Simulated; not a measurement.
One change: `C[O][Ti]1234([OH])([N](C)C)[C@H]5[C@@H]1[C@@H]2[C@@H]3[C@H]54` becomes `C[N](C)[Ti]1234([OH])([N](C)C)[C@H]5[C@@H]1[C@@H]2[C@@H]3[C@H]54`.

PBE0-D4/def2-TZVP geometries, multiplicity 1. Each molecule was computed in one conformer, which needn't be the lowest.

Scalar relativity is left out up to krypton.

```csv
property,`C[O][Ti]1234([OH])([N](C)C)[C@H]5[C@@H]1[C@@H]2[C@@H]3[C@H]54`
LUMO energy (PBE0/def2-TZVPP) / eV,-1.14
HOMO–LUMO gap (ωB97M-V/def2-TZVPP) / eV,9.24
HOMO energy (ωB97M-V/def2-TZVPP) / eV,-8.26
HOMO energy (PBE0/def2-TZVPP) / eV,-6.09
LUMO energy (PBE/def2-TZVPP) / eV,-2.18
LUMO energy (ωB97M-V/def2-TZVPP) / eV,0.99
```

Q: What does the change do to each property? (Estimate.)

A: the program gave:
```tsv
property	`C[N](C)[Ti]1234([OH])([N](C)C)[C@H]5[C@@H]1[C@@H]2[C@@H]3[C@H]54`	shift
LUMO energy (PBE0/def2-TZVPP) / eV	-0.82	0.32
HOMO–LUMO gap (ωB97M-V/def2-TZVPP) / eV	9.20	-0.04
HOMO energy (ωB97M-V/def2-TZVPP) / eV	-7.99	0.27
HOMO energy (PBE0/def2-TZVPP) / eV	-5.80	0.29
LUMO energy (PBE/def2-TZVPP) / eV	-1.82	0.36
LUMO energy (ωB97M-V/def2-TZVPP) / eV	1.21	0.22
```

Positive LUMOs are unbound, so they and the gaps depend on the basis.

Wall-clock times of runs on species here (27 to 31 atoms): PBE0-D4/def2-TZVPP single point (2 runs), 2.8 to 4.9 s each; PBE0-D4/def2-TZVP relaxation (2 runs), 48 to 58 s each. They ran on one NVIDIA H100 GPU, with 10 to 11 threads of AMD EPYC 7R13. The hosts were shared, so the times are rough. The program was a development build.
